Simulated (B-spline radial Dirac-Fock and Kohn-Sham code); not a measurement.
## Run log: Am⁴⁺

ΔSCF core binding energies without Breit or QED terms, calculated with a B-spline atomic structure program. Keys: rel is the Hamiltonian (dirac, or spin-free x2c and nr, where L3 and M5 stand for the whole 2p and 3d shells), method is hf or an exchange,correlation pair (spin-unpolarised, also for the hole states), nuc the nuclear model, radius_factor scales its radius, rmax is the box in bohr, h the logarithmic mesh step, order the B-spline order, points the quadrature points per cell, c_factor scales the speed of light, and damp, ndamp, maxit and tol steer the iteration. The run stops when the commutator error falls below 10·tol·max(1, Z/10), or the numerical noise floor, and the energy has settled to about 1e-8 Ha; the virial ratio is −V/T.

Input (task.json):

```json
{"items": [{"Z": 95, "q": 4, "cfg": [[1, 0, 2], [2, 0, 2], [2, 1, 6], [3, 0, 2], [3, 1, 6], [3, 2, 10], [4, 0, 2], [4, 1, 6], [4, 2, 10], [4, 3, 14], [5, 0, 2], [5, 1, 6], [5, 2, 10], [5, 3, 5], [6, 0, 2], [6, 1, 6]], "A": 243, "rrms": 5.9048, "do": "settings", "holes": ["K", "L3", "M5"],
  "settings": [{"rel": "dirac", "method": "hf", "nuc": "fermi", "radius_factor": 1.0, "rmax": 45.0, "h": 0.3, "order": 8, "points": 3, "c_factor": 1.0, "maxit": 63, "damp": 0.5, "ndamp": 3, "tol": 1e-08}]}]}
```

Command: `python xray2_run.py task.json out`

Ground-state iterations:

```
iter   energy (Ha)        error
   1   -30463.46832709  4.16e+00
   2   -30475.44682315  5.05e-01
   3   -30478.82066674  1.53e-01
   4   -30479.12076818  5.86e-02
   5   -30479.15330874  1.93e-02
   6   -30479.15801996  5.05e-03
   7   -30479.15842796  1.15e-03
   8   -30479.15844597  2.35e-04
   9   -30479.15844679  9.74e-06
  10   -30479.15844679  1.78e-06
  11   -30479.15844679  3.76e-08
```

The ground state converged in 11 iterations, with total energy -30479.15845 Ha, virial ratio 1.80386 and highest orbital energy -51.17 eV. ΔSCF binding energies: K (1s) 125845.8 eV, L3 (2p3/2) 18626.8 eV, M5 (3d5/2) 3953.5 eV.

Problem. One setting is unsound. Which, and why?

Solution. points is too small to integrate the splines. With the default settings (Dirac Hartree-Fock): The ground state converged in 11 iterations, with total energy -30479.16383 Ha, virial ratio 1.80386 and highest orbital energy -51.17 eV. ΔSCF binding energies: K (1s) 125845.8 eV, L3 (2p3/2) 18626.8 eV, M5 (3d5/2) 3953.5 eV.
